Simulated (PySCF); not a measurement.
# Ionisation energy of Fr⁴⁹⁺ by level of theory

Fr⁴⁹⁺ [Kr] 4d2 [4d3/2^2, M_J = 2] → Fr⁵⁰⁺ [Kr] 4d1 [4d3/2^1, M_J = 3/2], as a difference of total energies. Computed with PySCF 2.14 in an uncontracted even-tempered set (16 s from 7.1 bohr⁻², ratio 2.8; 14 p from 9.3 bohr⁻², ratio 2.8; 9 d from 9.3 bohr⁻², ratio 2.8; 3 f from 34 bohr⁻², ratio 3), with the two-component X2C-1e Hamiltonian. Correlated levels: [Ar] 3d10 frozen; the 90 highest virtual spinors dropped. "Screened" scales the spin-orbit matrix elements by Boettger's factors to mimic the two-electron term; Breit and QED terms are absent.

```tsv
method	ionisation energy (eV)
GHF (spin-free)	2682.6
GMP2 (spin-free)	2682.4
GHF (screened spin-orbit)	2707.2
GMP2 (screened spin-orbit)	2707.2
```

Breit and QED terms and the two-electron picture change are absent.

The spin-free rows relax to the high-spin LS determinant and lack the spin-orbit shift.

The labels give the starting determinants; with spin-orbit coupling the two ends relaxed to ⟨J²⟩ = 6.01, ⟨L²⟩ = 10.19, ⟨S²⟩ = 1.64 and ⟨J²⟩ = 3.75, ⟨L²⟩ = 6.17, ⟨S²⟩ = 0.92.

For comparison: 2706 ± 4 eV (theoretical estimate listed by NIST; NIST Atomic Spectra Database, ionization energies).
